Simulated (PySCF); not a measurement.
**Spin-rotation constants: SMILES C/C=C\CC(=O)O, C$_{5}$H$_{8}$O$_{2}$**

Molfile (atoms numbered from 1):
```
C5H8O2
     RDKit          3D

 15 14  0  0  0  0  0  0  0  0999 V2000
    1.9021   -1.2378    0.2105 C   0  0  0  0  0  0  0  0  0  0  0  0
    1.5831   -0.0083   -0.5745 C   0  0  0  0  0  0  0  0  0  0  0  0
    0.5154    0.7669   -0.4713 C   0  0  0  0  0  0  0  0  0  0  0  0
   -0.6441    0.5843    0.4580 C   0  0  0  0  0  0  0  0  0  0  0  0
   -1.9547    0.5228   -0.2917 C   0  0  0  0  0  0  0  0  0  0  0  0
   -2.1297    0.7763   -1.4507 O   0  0  0  0  0  0  0  0  0  0  0  0
   -2.9571    0.1473    0.5199 O   0  0  0  0  0  0  0  0  0  0  0  0
    2.0014   -2.0866   -0.4660 H   0  0  0  0  0  0  0  0  0  0  0  0
    2.8557   -1.1118    0.7227 H   0  0  0  0  0  0  0  0  0  0  0  0
    1.1415   -1.4710    0.9489 H   0  0  0  0  0  0  0  0  0  0  0  0
    2.3362    0.2539   -1.3066 H   0  0  0  0  0  0  0  0  0  0  0  0
    0.4190    1.6232   -1.1243 H   0  0  0  0  0  0  0  0  0  0  0  0
   -0.7154    1.4382    1.1404 H   0  0  0  0  0  0  0  0  0  0  0  0
   -0.5623   -0.3141    1.0686 H   0  0  0  0  0  0  0  0  0  0  0  0
   -3.7956    0.1245    0.0321 H   0  0  0  0  0  0  0  0  0  0  0  0
  1  2  1  0
  2  3  2  0
  3  4  1  0
  4  5  1  0
  5  6  2  0
  5  7  1  0
  1  8  1  0
  1  9  1  0
  1 10  1  0
  2 11  1  0
  3 12  1  0
  4 13  1  0
  4 14  1  0
  7 15  1  0
M  END
```

Method used: PySCF 2.14.0, GIAO B3LYP/pcSseg-1 magnetisability, rotational g tensor and spin-rotation constants, non-relativistic, gas phase. Geometry: GFN2-xTB.

Q: Give the nuclear spin-rotation constants along the inertial axes (H = +C I·J) beside the isotropic shieldings.

A: Rotational constants 5.8985, 1.3435, 1.2099 GHz. A star marks the isotopologue with that one atom substituted, in its own axes.
| atom | isotope | Caa (kHz) | Cbb (kHz) | Ccc (kHz) | mean (kHz) | σ (ppm) |
| --- | --- | --- | --- | --- | --- | --- |
| H8 | 1H | -0.581 | -0.148 | 0.020 | -0.236 | 30.1 |
| H9 | 1H | -0.053 | -0.141 | -0.096 | -0.097 | 30.2 |
| H10 | 1H | -0.334 | -0.021 | -0.138 | -0.165 | 29.8 |
| H11 | 1H | -0.190 | 0.032 | -0.130 | -0.096 | 26.0 |
| H12 | 1H | -0.519 | 0.094 | -0.116 | -0.180 | 25.9 |
| H13 | 1H | -0.582 | -0.153 | 0.043 | -0.231 | 28.8 |
| H14 | 1H | -0.541 | 0.030 | -0.118 | -0.210 | 28.4 |
| H15 | 1H | 0.135 | -0.126 | -0.117 | -0.036 | 25.8 |
| C1 | 13C* | 0.970 | 0.184 | 0.161 | 0.439 | 165.9 |
| C2 | 13C* | 1.941 | 0.634 | 0.214 | 0.930 | 47.1 |
| C3 | 13C* | 1.818 | 0.634 | 0.221 | 0.891 | 51.4 |
| C4 | 13C* | 0.956 | 0.247 | 0.207 | 0.470 | 148.8 |
| C5 | 13C* | 2.938 | 0.504 | 0.358 | 1.267 | 4.3 |
| O6 | 17O* | -2.688 | -0.786 | -0.236 | -1.237 | -107.8 |
| O7 | 17O* | -1.234 | -0.301 | -0.289 | -0.608 | 120.9 |

For the geometry as given, no vibrational averaging.

Q: How do the rotational constants and the g tensor change when H8, H9, H10, H11, H12, H13, H14, H15 are replaced by deuterium?

A: Constants 4.8876, 1.1815, 1.0662 GHz; g -0.0476, -0.0086, -0.0031, against -0.0574, -0.0097, -0.0034 before.

Run time: the PySCF run behind this (15 atoms in its input) took 40 s (wall time) on one thread of Arm Neoverse N1, with a peak memory of 0.75 GiB. The host was shared, so the time is rough.
